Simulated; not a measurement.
Species: the uranium ion U3+. Configuration: [Rn] 5f3.

Calculated with a radial shooting solver on a logarithmic mesh with Libxc functionals: scalar-relativistic Kohn-Sham, RPBE, spin-polarised, spherical densities, point nucleus; open shells are filled with parallel spins first (spin-orbit coupling, left out, can overturn this in heavy ions).

Energy parts (eV):
| part | energy |
|---|---|
| total | -761333.60 |
| kinetic | 896669.22 |
| electron-nucleus | -1926435.68 |
| Hartree | 281278.19 |
| exchange-correlation | -12845.32 |

Orbitals (lengths in bohr, moments of r in powers of bohr; r(90%) holds 90 % of the orbital's charge):
orbital  occ.  eigenvalue (eV)  r(90%)
1s down     1        -116137.0  0.0253
1s up       1        -116137.0  0.0253
2s up       1        -21733.03  0.0895
2s down     1        -21733.03  0.0895
2p up       3        -18044.63  0.0874
2p down     3        -18044.63  0.0874
3s up       1        -5504.151   0.217
3s down     1        -5503.886   0.217
3p up       3        -4480.853   0.228
3p down     3        -4480.576   0.228
3d up       5        -3596.843   0.214
3d down     5        -3596.631   0.214
4s up       1        -1419.577   0.458
4s down     1        -1419.405   0.458
4p up       3        -1085.501   0.498
4p down     3        -1085.362   0.498
4d up       5        -750.4389   0.529
4d down     5        -750.2881   0.529
4f up       7        -395.3301   0.550
4f down     7        -395.0803   0.549
5s up       1        -333.1330   0.942
5s down     1        -332.2598   0.940
5p up       3        -230.2434    1.07
5p down     3        -229.0378    1.07
5d up       5        -122.2098    1.29
5d down     5        -120.6259    1.28
6s up       1         -71.1889    2.07
6s down     1         -69.3957    2.08
6p up       3         -46.0715    2.54
6p down     3         -44.6582    2.57
5f up       3         -26.3999    2.24
5f down     0         -24.6790    2.30
6d up       0         -22.5503    3.74
7s up       0         -22.0941    4.61
6d down     0         -21.7776    3.80
7s down     0         -21.5969    4.63
7p up       0         -16.2788    5.58

The highest occupied level is 5f up at -26.400 eV. Spin moment in Bohr magnetons: 3. The density falls to 0.001 e/bohr^3 at r = 3.60 bohr. For comparison, the ionisation energy in NIST's Atomic Spectra Database is 37 eV (measured). In exact Kohn-Sham theory the highest level is minus the ionisation energy, but local and semilocal functionals leave it too shallow, through self-interaction and a potential that decays too fast; potentials with the right tail come closer.

Run time: the calculation behind this took 0.4 s of wall time on one thread of Intel Xeon Platinum 8375C. The host was shared, so the time is rough.
